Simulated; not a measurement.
Sb IV, configuration [Kr] 4d9.5 5s2 5d0.5 (fractional occupations, a model configuration). All-electron calculation, scalar-relativistic Kohn-Sham, PBEsol, spin-polarised, spherical densities, point nucleus; open shells are filled with parallel spins first (spin-orbit coupling, left out, can overturn this in heavy ions). Program: a radial shooting solver on a logarithmic mesh with Libxc functionals.

Unscreened Slater integrals over Kohn-Sham orbitals (cm^-1). They are taken over the spin-up orbitals. Empty in this configuration: 5p.

integral,value
"F0(5d,5d)",62070
"F2(5d,5d)",33502
"F4(5d,5d)",22628
"F0(5d,5s)",73080
"G2(5d,5s)",23134
"F0(5d,4d)",79799
"F2(5d,4d)",16376
"F4(5d,4d)",7054.7
"G0(5d,4d)",4175.1
"G2(5d,4d)",4921.5
"G4(5d,4d)",3969.2
"F0(5d,4p)",80976
"F2(5d,4p)",13982
"G1(5d,4p)",5948.3
"G3(5d,4p)",4453.5
"F0(5d,5p)",70460
"F2(5d,5p)",34452
"G1(5d,5p)",38641
"G3(5d,5p)",24314
"F0(5s,5s)",99675
"F0(5s,4d)",120870
"G2(5s,4d)",16481
"F0(5s,4p)",123780
"G1(5s,4p)",9044.5
"F0(5s,5p)",91847
"G1(5s,5p)",61389
"F0(4d,4d)",196930
"F2(4d,4d)",99472
"F4(4d,4d)",65799
"F0(4d,4p)",212600
"F2(4d,4p)",107520
"G1(4d,4p)",136670
"G3(4d,4p)",84406
"F0(4d,5p)",106480
"F2(4d,5p)",31192
"G1(4d,5p)",10493
"G3(4d,5p)",9630.7
"F0(4p,4p)",232660
"F2(4p,4p)",122110
"F0(4p,5p)",108570
"F2(4p,5p)",26364
"G0(4p,5p)",5285.7
"G2(4p,5p)",6798.0
"F0(5p,5p)",85957
"F2(5p,5p)",46846

Derived for the open shells (J is the average intra-shell exchange parameter used in DFT+U). 4d: Racah B = F2/49 - 5 F4/441 = 1284 cm^-1, C = 35 F4/441 = 5222 cm^-1, C/B = 4.07, F4/F2 = 0.661, J = (F2 + F4)/14 = 11810 cm^-1. 5d: Racah B = F2/49 - 5 F4/441 = 427.2 cm^-1, C = 35 F4/441 = 1796 cm^-1, C/B = 4.20, F4/F2 = 0.675, J = (F2 + F4)/14 = 4009 cm^-1.

Cost: the run behind this took 0.23 s of wall time on one thread of Arm Neoverse V2. The host was shared, so the time is rough.
